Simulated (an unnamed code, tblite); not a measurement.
Cost and result up the ladder for Cu(en)(CN)2 (C₄H₈CuN₄) (17 atoms). Charge 0, multiplicity 2. Geometry: PBE-D4/def2-SVP.

```csv
atom,x (Å),y (Å),z (Å)
Cu1,0.215,0.452,-1.256
N2,-0.212,-1.372,-0.205
C3,-0.008,-1.220,1.242
C4,-0.490,0.173,1.661
N5,0.117,1.170,0.768
H6,-1.187,-1.597,-0.451
H7,0.364,-2.108,-0.635
H8,-0.518,-2.002,1.847
H9,1.079,-1.314,1.445
H10,-1.592,0.237,1.544
H11,-0.269,0.349,2.737
H12,1.091,1.392,1.017
H13,-0.381,2.070,0.744
C14,0.667,2.257,-1.795
N15,0.909,3.400,-1.957
C16,0.138,-0.564,-2.903
N17,0.077,-1.323,-3.804
```

The unnamed code on 4 threads of Arm Neoverse V2 on a shared host; xTB runs through tblite. Times are rough, summed over both states, and most runs start from the orbitals of an earlier one. PBE0-D4/def2-TZVP serves as the yardstick here, not as an exact answer. The other state is a singlet.

The xTB rows come from tblite. No other spin state of charge 0 was run.

Raw xTB energies of ions are shifted by several eV, and xTB has no spin-polarisation term.

| level | functions | wall time | vertical IE (eV) | difference from PBE0-D4/def2-TZVP (eV) |
| --- | --- | --- | --- | --- |
| GFN2-xTB | 49 | – | 11.37 | 2.75 |
| GFN1-xTB | 57 | – | 12.04 | 3.42 |
| PBE-D4/def2-TZVP | 341 | 17 s | 7.78 | -0.85 |
| BLYP-D4/def2-TZVP (with forces) | 341 | 20 s | 7.74 | -0.88 |
| PBE0-D4/def2-TZVP | 341 | 47 s | 8.62 | 0.00 |
